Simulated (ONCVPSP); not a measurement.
Logarithmic derivatives: holmium, ONCV

holmium, optimised norm-conserving Vanderbilt (ONCV), made with ONCVPSP 4.0.1 (PBE, scalar-relativistic). Core [Kr] 4d10, reference 4f11 5s2 5p6 5d0.5 6s1.5. Waves: 5s+6s: rc 2.24 bohr, ncon 4, nbas 8, qcut 3.7 1/bohr, 2 projectors; 5p: rc 2.06 bohr, ncon 3, nbas 7, qcut 7.5 1/bohr, 2 projectors, debl 1.1 Ha; 5d: rc 2.56 bohr, ncon 3, nbas 8, qcut 2.9 1/bohr, 2 projectors, debl 1.1 Ha; 4f: rc 1.16 bohr, ncon 3, nbas 8, qcut 14.6 1/bohr, 2 projectors, debl 0.7 Ha. Local part: polynomial inside 1.04 bohr (lpopt 5, dvloc0 1 Ha). Core correction: Teter function fitted to the true core (icmod 2), fcfact 0.55.

The phase is arctan(r·R′/R) of the radial function R(r), unwrapped; energies in Ha, scanned from -3 to 5 Ha. A pole is an energy at which the radial function vanishes at the test radius. The pseudo phase is shifted by a multiple of π to meet the all-electron one at the reference energy, and phase errors are pseudo minus all-electron; the curves can meet again beyond the range given. Levels narrower than the energy grid can be missing from the lists of poles. Where the grid stepped over a known ghost or core level, its pole and its step of π were put in at the level’s energy.

Task: For each channel, where are the poles, and over which energies does the pseudopotential scatter like the atom?

Result:

| channel | radius (bohr) | reference energy (Ha) | poles, all-electron | poles, pseudo | unbroken range about the reference energy with phases within 0.05 rad | phase error 1 Ha above the reference energy (rad) |
| --- | --- | --- | --- | --- | --- | --- |
| s | 2.28 | -0.14 | -1.69, 3.18 | -1.74, -1.69, 3.12 | -1.7 to 4.6 | +0.001 |
| p | 2.09 | -0.94 | -0.40 | -0.40, 4.66 | below 4.6 | +0.000 |
| d | 2.60 | -0.03 | 0.59, 4.16 | 0.59, 4.67 | below 1.8 | +0.000 |
| f | 1.18 | -0.10 | 0.81 | 0.81 | the whole range | +0.000 |

Note: ghosts flagged at negative energy: s at -47.2 eV; GHOST(+) flagged for p at 145.0 eV, d at 161.7 eV. A true bound ghost makes a file unfit for plane-wave use.

Phases in the f channel:

| E (Ha) | all-electron | pseudo |
| --- | --- | --- |
| -2.98 | 1.069 | 1.069 |
| -2.76 | 1.037 | 1.037 |
| -2.54 | 0.998 | 0.998 |
| -2.32 | 0.950 | 0.950 |
| -2.10 | 0.890 | 0.890 |
| -1.88 | 0.812 | 0.812 |
| -1.66 | 0.708 | 0.708 |
| -1.44 | 0.562 | 0.562 |
| -1.22 | 0.356 | 0.356 |
| -1.00 | 0.069 | 0.069 |
| -0.78 | -0.289 | -0.289 |
| -0.56 | -0.647 | -0.647 |
| -0.34 | -0.937 | -0.937 |
| -0.12 | -1.146 | -1.146 |
| 0.10 | -1.295 | -1.295 |
| 0.32 | -1.405 | -1.405 |
| 0.54 | -1.489 | -1.489 |
| 0.76 | -1.557 | -1.557 |
| 0.98 | -1.613 | -1.613 |
| 1.20 | -1.663 | -1.663 |
| 1.42 | -1.707 | -1.707 |
| 1.64 | -1.749 | -1.748 |
| 1.86 | -1.789 | -1.789 |
| 2.08 | -1.829 | -1.828 |
| 2.30 | -1.869 | -1.869 |
| 2.52 | -1.912 | -1.911 |
| 2.74 | -1.958 | -1.957 |
| 2.96 | -2.007 | -2.006 |
| 3.18 | -2.063 | -2.062 |
| 3.40 | -2.127 | -2.125 |
| 3.62 | -2.202 | -2.198 |
| 3.84 | -2.289 | -2.284 |
| 4.06 | -2.394 | -2.387 |
| 4.28 | -2.519 | -2.509 |
| 4.50 | -2.668 | -2.654 |
| 4.72 | -2.841 | -2.822 |
| 4.94 | -3.034 | -3.010 |

Timing: the ONCVPSP run behind this took 5.7 s of wall time on one thread (processor not recorded).
